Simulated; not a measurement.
Consider the ligand exchange at the Si–S bond: `[SiH3]S` + `CSBO` → `CSBO[SiH3]` + H₂S.

Gas-phase electronic energies from the program, PBE0-D4/def2-TZVP geometries. CBS: MP2 limit from def2 TZ/QZ plus the TZ coupled-cluster correction, frozen cores. This one scheme is used for every species. Each species was taken in one conformer, which may not be the lowest.

`[SiH3]S`:

Z-matrix (Å, degrees):
```
Si
S 1 2.137
H 1 1.485 2 111.6
H 1 1.485 2 111.6 3 -122.0
H 1 1.482 2 104.8 3 119.0
H 2 1.344 1 94.7 3 60.9
```

`CSBO`:

Z-matrix (Å, degrees):
```
C
S 1 1.810
H 1 1.089 2 110.2
H 1 1.089 2 109.3 3 120.3
H 1 1.089 2 109.3 3 -120.3
B 2 1.792 1 102.3 3 0.2
O 6 1.356 2 117.9 1 180.0
H 6 1.201 2 120.0 1 -0.0
H 7 0.959 6 113.0 2 -180.0
```

`CSBO[SiH3]`:

Cartesian coordinates in Å:
```
C -0.067 2.452 -0.850
S 0.646 0.859 -0.380
B -0.797 -0.088 0.128
O -0.677 -1.363 0.561
Si 0.582 -2.414 0.775
H -1.150 2.421 -0.734
H 0.346 3.234 -0.214
H 0.183 2.664 -1.889
H -1.881 0.421 0.079
H 1.572 -1.835 1.718
H 0.009 -3.659 1.335
H 1.234 -2.692 -0.529
```

H₂S:

Cartesian coordinates in Å:
```
S -0.220 -0.334 0.473
H -0.204 -0.504 -0.858
H 0.424 0.839 0.385
```

```json
{"species": "`[SiH3]S`", "CCSD/def2-SVP energy (Eh)": "-688.87225"}
{"species": "`CSBO`", "CCSD/def2-SVP energy (Eh)": "-538.28929"}
{"species": "`CSBO[SiH3]`", "CCSD/def2-SVP energy (Eh)": "-828.44150"}
{"species": "H₂S", "CCSD/def2-SVP energy (Eh)": "-398.73209"}
```

**Question.** Work out ΔE.

**Answer.** ΔE = (-828.44150) + (-398.73209) − (-688.87225) − (-538.28929) = -0.01205 Eh = -7.6 kcal/mol. CCSD(T)/CBS gives -8.3 kcal/mol.

**Question.** What do rigid-rotor, harmonic-oscillator terms from PBE0-D4/def2-TZVP frequencies (298.15 K, 1 bar) make of the CCSD(T)/CBS value? (Estimate.)

**Answer.** The program gave: ΔZPE = -2.2 kcal/mol, ΔH = -9.9 kcal/mol, ΔS = -3 J/(mol·K), ΔG = -9.7 kcal/mol. Modes under 50 cm⁻¹ make the entropy rough.

Largest T1 diagnostic among the species: 0.013.

From PBE to PBE0 (25 % exact exchange), in def2-TZVPP and without D4, ΔE moves by −0.8 kcal/mol. In def2-TZVPP, CCSD(T) changes the Hartree–Fock value by +2.3 kcal/mol (the triples alone add +0.4 kcal/mol) and MP2 changes it by +2.6 kcal/mol.

Wall times of runs on species here (3 to 12 atoms): CCSD(T)/def2-SVP single point (4 runs), 0.15 to 5 s each; PBE0-D4/def2-TZVPP single point (4 runs), 0.25 to 3.4 s each; PBE0-D4/def2-TZVP relaxation (4 runs), 0.6 to 72 s each; CCSD(T)/def2-TZVPP single point (4 runs), 0.3 s to 3 min each; PBE0-D4/def2-TZVP vibrational analysis (4 runs), 2.9 s to 2.8 min each. They ran on 2 to 4 threads of Arm Neoverse V1 or Arm Neoverse V2 (where recorded). Some hosts were shared, and the program was a development build.
